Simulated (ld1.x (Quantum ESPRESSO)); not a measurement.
## potassium (K) TM: all-electron and pseudo phase curves

| Quantity | Value |
| --- | --- |
| Element | potassium (K) |
| Generator | ld1.x (Quantum ESPRESSO) 7.5 |
| Type | norm-conserving Troullier–Martins (Kleinman–Bylander form) |
| Functional | BLYP |
| Relativity | scalar-relativistic |
| Frozen core | [Ar] |
| Valence charge | 1 |
| Reference configuration | 4s1 4p0 |
| Partial waves | 4s (bound): rc 3.30 bohr; 4p (bound, empty): rc 4.20 bohr; 3d channel at -0.18 Ry: rc 4.10 bohr |
| Local potential | all-electron potential smoothed inside 3.20 bohr (lloc = -1) |
| Core correction | a·sin(br)/r model core inside 1.95 bohr |

The phase is arctan(r·u′/u) with u = r·R(r), unwrapped; energies in Ry, scanned from -2 to 5 Ry. A pole is an energy at which the radial function vanishes at the test radius. The pseudo phase is shifted by a multiple of π to meet the all-electron one at the reference energy, and phase errors are pseudo minus all-electron; the curves can meet again beyond the range given. Levels narrower than the energy grid can be missing from the lists of poles. n/a: not evaluated, since a narrow level or a reset projector energy made the automatic matching unsafe.

Task: For each channel, where are the poles, and over which energies does the pseudopotential scatter like the atom?

Result:

```json
{"channel": "s", "radius (bohr)": "4.54", "reference energy (Ry)": "-0.17", "poles, all-electron": "0.38, 2.98", "poles, pseudo": "0.33, 0.95, 3.31", "unbroken range about the reference energy with phases within 0.05 rad": "below 0.5", "phase error 1 Ry above the reference energy (rad)": "-2.819"}
{"channel": "p", "radius (bohr)": "4.54", "reference energy (Ry)": "-0.05", "poles, all-electron": "0.81, 3.47", "poles, pseudo": "0.65, 1.88, 4.71", "unbroken range about the reference energy with phases within 0.05 rad": "n/a", "phase error 1 Ry above the reference energy (rad)": "n/a"}
{"channel": "d", "radius (bohr)": "4.54", "reference energy (Ry)": "-0.18", "poles, all-electron": "0.28, 1.66, 4.23", "poles, pseudo": "0.33, 2.31", "unbroken range about the reference energy with phases within 0.05 rad": "below 0.0", "phase error 1 Ry above the reference energy (rad)": "+1.122"}
```

Phases in the p channel:

```
E (Ry)  all-electron   pseudo
 -2.00         1.406   -1.734
 -1.76         1.393   -1.746
 -1.52         1.372   -1.761
 -1.28        -1.761   -1.780
 -1.04        -1.799   -1.806
 -0.80        -1.840   -1.845
 -0.56        -1.904   -1.908
 -0.32        -2.033   -2.037
 -0.08        -2.433   -2.434
  0.16        -3.837   -3.863
  0.40        -4.466   -4.505
  0.64        -4.644   -4.707
  0.88        -4.737   -4.877
  1.12        -4.809   -5.619
  1.36        -4.891   -7.566
  1.60        -5.029   -7.766
  1.84        -5.444   -7.844
  2.08        -6.939   -7.898
  2.32        -7.522   -7.952
  2.56        -7.680   -8.022
  2.80        -7.753   -8.159
  3.04        -7.798   -8.658
  3.28        -7.832  -10.301
  3.52        -7.859  -10.726
  3.76        -7.885  -10.848
  4.00        -7.911  -10.907
  4.24        -7.943  -10.945
  4.48        -7.986  -10.973
  4.72        -8.056  -10.996
  4.96        -8.218  -11.018
```

The calculation behind this took 0.51 s on one thread (processor not recorded).
